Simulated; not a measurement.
Ideal-gas functions of CH4AlB2Cl, SMILES `Cl[B]1B[CH2][AlH]1` at 600 K and 1 bar, from a frequency run at PBE0-D4/def2-TZVP.

Molar mass 100.1 g/mol, point group C1 (symmetry number 1), electronic degeneracy 1, moments of inertia 71.661, 294.649, 349.612 u Å². Harmonic wavenumbers (cm⁻¹, unscaled): 130, 208, 287, 333, 402, 456, 468, 514, 558, 683, 767, 857, 893, 1004, 1089, 1182, 1438, 1919, 2591, 2776, 3200.

Use S(trans) = R[1.5 ln M + 2.5 ln T − 1.1517]; rotational temperatures θ = 24.2544 K / I; S(rot) = R[ln(√π/σ · √(T³/θAθBθC)) + 1.5]; for each mode x = 1.438777 ν̃/T, S = R[x/(eˣ − 1) − ln(1 − e⁻ˣ)] and H = RT x/(eˣ − 1); 1 cm⁻¹ = 0.0119627 kJ/mol; R = 8.31446 J/(mol·K).

Task: By hand: the entropy, in J/(mol·K).

Result: Translation 180.8. Rotation: θ = 0.3385, 0.0823, 0.0694 K, giving 123.0. Vibration, mode by mode: 18.04, 14.18, 11.58, 10.40, 8.93, 7.97, 7.78, 7.08, 6.49, 5.08, 4.33, 3.65, 3.41, 2.77, 2.35, 1.97, 1.21, 0.47, 0.12, 0.08, 0.03, in all 117.9. Electronic 0.0. Sum 421.7 J/(mol·K).

Task: By hand: H − E and G − E in kJ/mol, counted from the electronic energy.

Result: Zero-point energy ½ × 21755 × 0.0119627 = 130.1; thermal vibration 38.8; translation, rotation and pV give 4 RT = 20.0. H − E = 188.9 kJ/mol, and G − E = 188.9 − 600 × 421.7/1000 = -64.1 kJ/mol.

Vibration gives 28 % of the entropy, 18.0 J/(mol·K) of it from the mode under 150 cm⁻¹: soft modes count most, and the harmonic formula is weakest for them. The sum counts one conformer and one mirror image; others add a mixing term.

Wall times of runs on this molecule (9 atoms): PBE0-D4/def2-TZVP relaxation, 29 s; PBE0-D4/def2-TZVP vibrational analysis, 2.5 min. They ran on 2 threads of Intel Xeon Platinum 8581C. The hosts were shared, and the program was a development build.
